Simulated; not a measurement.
Reactions of `[CH3][Al]([Br])[Br]`.

Program: an electronic-structure code. Geometries: PBE0-D4/def2-TZVP. ΔE: electronic, gas phase. CBS: MP2 limit from def2 TZ/QZ plus the TZ coupled-cluster correction, frozen cores. This one scheme is used for every species, atoms too. No spin–orbit coupling; open shells (•) take unrestricted orbitals. Spin–orbit coupling would lower the free atoms: a little for Al, C; clearly for Br. Bonds to Br, Zn are less sure, by a few kJ/mol each and by 10 to 20 or more in all where they break to atoms, as the def2 sets lack core-valence functions. Scalar relativity is left out up to krypton. Each species was taken in one conformer, which may not be the lowest.

```json
{"reaction": "`[CH3][Al]([Br])[Br]` + `N[SiH2]B(O)Cl` → `[NH2][Al]([Br])[Br]` + `C[SiH2]B(O)Cl`", "CCSD/CBS(def2) (eV)": "-0.43"}
{"reaction": "`[CH3][Al]([Br])[Br]` + `[NH2][Zn][Br]` → `[CH3][Al]([NH2])[Br]` + `[Br][Zn][Br]`", "CCSD/CBS(def2) (eV)": "-0.72"}
{"reaction": "`[CH3][Al]([Br])[Br]` + HCl → `[Cl][Al]([Br])[Br]` + CH₄", "CCSD/CBS(def2) (eV)": "-1.58"}
{"reaction": "`[CH3][Al]([Br])[Br]` + `CCC` → `C[CH](C)[Al]([CH3])[Br]` + HBr", "CCSD/CBS(def2) (eV)": "1.97"}
{"reaction": "`[CH3][Al]([Br])[Br]` + H₂O → `[CH3][Al]([OH])[Br]` + HBr", "CCSD/CBS(def2) (eV)": "0.28"}
{"reaction": "`[CH3][Al]([Br])[Br]` → `[Br][Al][Br]`• + `[CH3]`•", "CCSD/CBS(def2) (eV)": "3.67"}
{"reaction": "`[CH3][Al]([Br])[Br]` + HBr → `[Br][Al]([Br])[Br]` + CH₄", "CCSD/CBS(def2) (eV)": "-1.59"}
{"reaction": "`[CH3][Al]([Br])[Br]` → Al• + 2 Br• + C• + 3 H•", "CCSD/CBS(def2) (eV)": "24.14"}
{"reaction": "`[CH3][Al]([Br])[Br]` + H₂O → `[OH][Al]([Br])[Br]` + CH₄", "CCSD/CBS(def2) (eV)": "-1.34"}
```

(1) Give the CCSD(T)/CBS values in the same order. (Best estimate.)

Largest T1 diagnostic: 0.018, for Al•.

## Answers

(1) The program gave: -0.43, -0.67, -1.57, 1.93, 0.28, 3.74, -1.58, 24.49, -1.32 eV.

Wall times of runs on species here (2 to 16 atoms): PBE0-D4/def2-TZVP relaxation (19 runs), 0.65 s to 2 min each on 2 to 4 threads, plus one NVIDIA H100 GPU for one of the runs; PBE0-D4/def2-TZVP vibrational analysis (17 runs), 0.8 s to 5 min each on 2 to 4 threads, plus one NVIDIA H100 GPU for one of the runs. They ran on various AMD EPYC and Arm Neoverse processors (where recorded). Some hosts and some GPUs were shared, so the times are rough. The program was a development build.
